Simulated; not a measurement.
Consider the isomerisation: `BC1=CC1` → `B1C=CC1`.

Calculated with an electronic-structure code (gas phase, PBE0-D4/def2-TZVP geometries, no zero-point term in ΔE). CCSD(T)/CBS is the MP2 limit (def2-TZVPP, def2-QZVPP) plus CCSD(T) − MP2 in def2-TZVPP, frozen cores. DFT in def2-TZVPP. B3LYP here is the variant with VWN-RPA as its local correlation; programs differ in this.

```
             level  ΔE (eV)
            B2PLYP    -1.24
             B3LYP    -1.24
SCS-MP2/def2-TZVPP    -1.21
   CCSD/def2-TZVPP    -1.28
```

What does CCSD(T)/CBS give? (Estimate.)

The program gave: -1.25 eV. The listed levels differ from it by 0.01, 0.01, 0.04, -0.03 eV.

What do rigid-rotor, harmonic-oscillator terms from PBE0-D4/def2-TZVP frequencies (298.15 K, 1 bar) make of the CCSD(T)/CBS value? (Estimate.)

The program gave: ΔZPE = +0.07 eV, ΔH = -1.19 eV, ΔS = -8 J/(mol·K), ΔG = -1.17 eV.

Largest T1 diagnostic among the species: 0.011.

From PBE to PBE0 (25 % exact exchange), in def2-TZVPP and without D4, ΔE moves by −0.10 eV. Leaving LDA and LC-ωPBE aside and taking each functional with its dispersion term where it has one, the values, not all of them listed here, spread over 0.21 eV, from BHLYP-D4 to BLYP-D4. LDA lies −0.05 eV from PBE without D4.

CCSD(T)/CBS has its own doubt, a few kJ/mol and more with outer-core shells, so smaller differences from it don't rank the levels.

Wall-clock times of runs on species here (9 atoms): BLYP-D4/def2-TZVPP single point (2 runs), 1.3 to 2.2 s each; BHLYP-D4/def2-TZVPP single point (2 runs), 1.6 to 2.8 s each; PBE0-D4/def2-TZVP relaxation (2 runs), 12 to 23 s each; PBE0-D4/def2-TZVP vibrational analysis (2 runs), 60 s to 1.8 min each. They ran on 2 threads of Arm Neoverse V1 or Intel Xeon Platinum 8581C. The hosts were shared with other jobs. The program was a development build.
